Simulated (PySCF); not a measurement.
2-(4-methylthiophen-2-yl)furan (C9H8OS), SMILES Cc1csc(-c2ccco2)c1.

Geometry: PBE-D3(BJ)/def2-SVP. One conformer was computed; it need not be the lowest.

Two levels are set side by side: PBE/def2-SVP (PySCF) and M06-2X/def2-SVP (PySCF). Same geometry, gas phase. Differences are taken from unrounded values.

| quantity | M06-2X |
|---|---|
| orbital gap (eV) | 6.42 |
| highest occupied level (eV) | -6.70 |
| lowest empty level (eV) | -0.28 |
| dipole moment (D) | 1.19 |
| mean polarisability (bohr³) | 117.5 |

Question: What does PBE give, and how far is it from M06-2X? (Estimate from the structure and the level; the computed values follow.)

Answer: 
| quantity | PBE | PBE minus M06-2X |
|---|---|---|
| orbital gap (eV) | 3.00 | -3.42 |
| highest occupied level (eV) | -4.78 | 1.92 |
| lowest empty level (eV) | -1.78 | -1.50 |
| dipole moment (D) | 1.02 | -0.16 |
| mean polarisability (bohr³) | 124.3 | 6.9 |

PBE's occupied levels lie high since its potential decays too fast outside the molecule; exact exchange lowers them and widens the gap. Loosely held outer electrons make PBE densities more polarisable. Differences between two approximate levels are no errors against the true value.

Rough cost on one machine, each run with all the roots and properties that it gave: M06-2X against PBE about 3 times.
